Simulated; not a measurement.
Correlation energies from several functionals, in hartree. Species: Yb [Xe] 4f14 6s2; Hg [Hg]. Method: non-relativistic Kohn-Sham, exchange-only PBE, spin-polarised, spherical densities, point nucleus; computed with a radial shooting solver on a logarithmic mesh with Libxc functionals. Every spin shell is full or empty, so the densities are truly spherical. Functionals are evaluated on that one density, not self-consistently.

| functional | Yb | Hg |
|---|---|---|
| PW92 | -7.1069 | -8.3189 |
| VWN5 | -7.1365 | -8.3526 |
| PZ | -7.1106 | -8.3258 |
| Wigner | -3.7639 | -4.3248 |
| Chachiyo | -7.0250 | -8.2273 |
| LYP | -3.7344 | -4.3425 |
| P86 | -4.6506 | -5.5071 |
| AM05 | -6.6736 | -7.8375 |
| OP (B88) | -3.6453 | -4.2533 |
| TPSS | -4.1247 | -4.8977 |
| revTPSS | -4.1649 | -4.9408 |
| SCAN | -4.1951 | -4.9418 |
| r2SCAN | -4.2137 | -4.9575 |

Time and hardware: of two timed runs behind this, the shorter took 0.3 s of wall time and the longer 0.36 s, on one thread (processor not recorded).
